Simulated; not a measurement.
Mo, 42 electrons, occupied as [Kr] 4d5 5s1 (the NIST ground configuration).

Method: Dirac Kohn-Sham, PBE, spin-unpolarised, spherical densities, finite nucleus; open shells fill j = l - 1/2 first; Fermi nuclear charge, rms radius 4.4091 fm; computed with a radial shooting solver on a logarithmic mesh with Libxc functionals.

Energy parts (hartree):
| part | energy |
|---|---|
| total | -4049.15996 |
| kinetic | 4198.56275 |
| electron-nucleus | -9783.42231 |
| Hartree | 1659.39266 |
| exchange-correlation | -123.69305 |

Orbitals (lengths in bohr, moments of r in powers of bohr):
orbital  occ.  eigenvalue (hartree)   <1/r>  small-component weight
1s1/2       2             -728.0892   43.55                2.35e-02
2s1/2       2             -102.8054   9.913                4.81e-03
2p1/2       2             -94.57462   9.889                4.82e-03
2p3/2       4             -90.65859   9.416                4.66e-03
3s1/2       2             -17.49538   3.391                1.28e-03
3p1/2       2             -14.36325   3.289                1.23e-03
3p3/2       4             -13.71853   3.176                1.19e-03
3d3/2       4              -8.18250   2.986                1.07e-03
3d5/2       6              -8.06044   2.957                1.06e-03
4s1/2       2              -2.35925   1.234                2.88e-04
4p1/2       2              -1.47221   1.110                2.41e-04
4p3/2       4              -1.38109   1.077                2.30e-04
4d3/2       4              -0.14006  0.6969                1.06e-04
4d5/2       1              -0.13262  0.6865                1.03e-04
5s1/2       1              -0.14945  0.3558                2.88e-05

The highest occupied level is 4d5/2 at -3.609 eV. Summed over all electrons, <r^2> = 57.56 bohr^2, which gives a Langevin (diamagnetic) susceptibility term of -45.6 x 10^-6 cm^3/mol. The electron density at the nucleus is 9.087e+04 e/bohr^3. For comparison, the ionisation energy in NIST's Atomic Spectra Database is 7.092 eV (measured). In exact Kohn-Sham theory the highest level is minus the ionisation energy, but local and semilocal functionals leave it too shallow, through self-interaction and a potential that decays too fast; potentials with the right tail come closer.

Beside tabulated values, note that spin-unpolarised runs miss the spin-polarisation part of the exchange energy of open shells.

Run time: the run behind this took 0.15 s of wall time on one thread (processor not recorded).
